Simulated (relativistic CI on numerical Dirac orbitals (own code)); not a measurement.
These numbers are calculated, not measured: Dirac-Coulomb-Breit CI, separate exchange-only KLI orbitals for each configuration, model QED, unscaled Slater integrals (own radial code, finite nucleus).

CI space (outside the closed core [Kr]): 4d10 4f14 5s2, 4d10 4f14 5s 5p, 4d10 4f14 5s 5d, 4d10 4f14 5s 5f, 4d10 4f14 5s 5g, 4d10 4f13 5s2 5p, 4d10 4f14 5p 5d, 4d10 4f14 5s 6s, 4d10 4f13 5s2 5d, 4d10 4f14 5p 5g, 4d10 4f14 5d 5f, 4d10 4f14 5s 6p, 4d10 4f13 5s2 5f, 4d9 4f14 5s2 5p, 4d10 4f14 5s 6d, 4d10 4f13 5s2 6s, 4d10 4f14 5p2, 4d10 4f13 5p3, 4d10 4f14 5d2, 4d10 4f13 5p 5d2, 4d10 4f14 5f2, 4d10 4f13 5p 5f2, 4d10 4f14 5p 5f, 4d10 4f13 5p2 5f, 4d10 4f14 5g2, 4d10 4f13 5p 5g2, 4d10 4f14 5d 5g, 4d10 4f13 5p 5d 5g. Double excitations out of closed p, d and f shells are left out; levels of such configurations are missing from the list, as are those of other unlisted configurations, and high levels can miss mixing partners. These lack a partner that the ground configuration has and come out too high: 4d10 4f13 5s2 5d, 4d9 4f14 5s2 5p, 4d10 4f13 5s2 6s, 4d10 4f13 5s2 5f.

At this charge energies of transitions that change n are usually good to better than 1 %, and those within a shell (Δn = 0) to a few per cent.

Outline of the computed level scheme of Fl LIII. Lowest level of each configuration: 4d10 4f14 5s2 1S_0 at 0.00 eV; 4d10 4f14 5s 5p 3P°_0 at 105.80 eV; 4d10 4f14 5p2 3P_0 at 237.28 eV; 4d10 4f13 5s2 5p 3D_3 at 512.32 eV; 4d10 4f14 5s 5d 3D_1 at 602.96 eV; 4d10 4f14 5p 5d 3F°_2 at 716.15 eV; 4d10 4f14 5s 5f 3F°_2 at 873.06 eV; 4d10 4f14 5p 5f 3G_3 at 986.59 eV; 4d10 4f13 5s2 5d 3P°_2 at 1006.59 eV.

Some strong electric-dipole decays among the lowest 43 levels: 4d10 4f14 5p 5d 3D°_1 → 4d10 4f14 5p2 3P_0 (9.2e+12 s⁻¹); 4d10 4f14 5p2 1S_0 → 4d10 4f14 5s 5p 1P°_1 (8.7e+12 s⁻¹); 4d10 4f14 5s 5d 3D_2 → 4d10 4f14 5s 5p 3P°_1 (8.3e+12 s⁻¹); 4d10 4f13 5s2 5d 3H°_5 → 4d10 4f13 5s2 5p 3G_4 (7.3e+12 s⁻¹); 4d10 4f14 5s 5p 1P°_1 → 4d10 4f14 5s2 1S_0 (6.5e+12 s⁻¹); 4d10 4f13 5s2 5d 3F°_3 → 4d10 4f13 5s2 5p 3D_3 (5.0e+12 s⁻¹); 4d10 4f14 5p2 3P_2 → 4d10 4f14 5s 5p 1P°_1 (4.8e+12 s⁻¹); 4d10 4f14 5s 5d 3D_1 → 4d10 4f14 5s 5p 3P°_0 (4.7e+12 s⁻¹).

LS names give the leading component of a level, which can be under half, so a name can repeat, a term be missing and a line seem to break the LS rules.

The calculation behind this needed 7.6 s on one thread of Arm Neoverse V1. The host was shared, so the time is rough.
